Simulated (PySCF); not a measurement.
Isomers of C5H13O2P, one conformer each; single-point electronic energies without zero-point terms and without any empirical dispersion term.

Computed with PySCF at PBE0/pcSseg-1, non-relativistic, each on one gas-phase PBE0-D3(BJ)/def2-SVP geometry that isn't relaxed in the solvent. The solvent is an IEF-PCM continuum (van der Waals radii × 1.2). The model holds no explicit solvent molecules, cavitation or dispersion.

| isomer | relative energy, gas (kcal/mol) | dipole (D) |
| --- | --- | --- |
| `CC[P@H](=O)CCCO` | 0.0 | 5.21 |
| `CC[P@](C)(=O)COC` | 5.3 | 4.11 |
| `COCCPCOC` | 46.2 | 2.13 |

Q: How do the relative energies look in chloroform (ε = 4.711)?

A: 
```csv
isomer,"relative energy, solvent (kcal/mol)",E(solvent) − E(gas) (kcal/mol),dipole in solvent (D)
`CC[P@H](=O)CCCO`,0.0,-7.6,6.39
`CC[P@](C)(=O)COC`,5.5,-7.5,4.90
`COCCPCOC`,49.7,-4.1,2.69
```

The order is unchanged. Conformers: `[CH3:1][CH2:2][P@H:3](=[O:4])[CH2:5][CH2:6][CH2:7][OH:8]` with C1–C2–P3–O4 56°, C2–P3–C5–C6 -170°, P3–C5–C6–C7 -48°, C5–C6–C7–O8 -43°, C6–C7–O8–H 86°; `[CH3:1][CH2:2][P@:3]([CH3:4])(=[O:5])[CH2:6][O:7][CH3:8]` with C1–C2–P3–C4 175°, C2–P3–C6–O7 -54°, P3–C6–O7–C8 -179°; `[CH3:1][O:2][CH2:3][CH2:4][PH:5][CH2:6][O:7][CH3:8]` with C1–O2–C3–C4 -175°, O2–C3–C4–P5 61°, C3–C4–P5–C6 -91°, C4–P5–C6–O7 173°, P5–C6–O7–C8 68°. The gains span 3.5 kcal/mol, the gas-phase energies 46.2 kcal/mol.

Cost: 6 timed runs behind this (PBE0/pcSseg-1 NMR shielding; inputs of 21 atoms) took 36 to 43 s of wall time each (median 38 s), on one thread of Arm Neoverse V1 or Intel Xeon Platinum 8488C. The hosts were shared, so the times are rough.
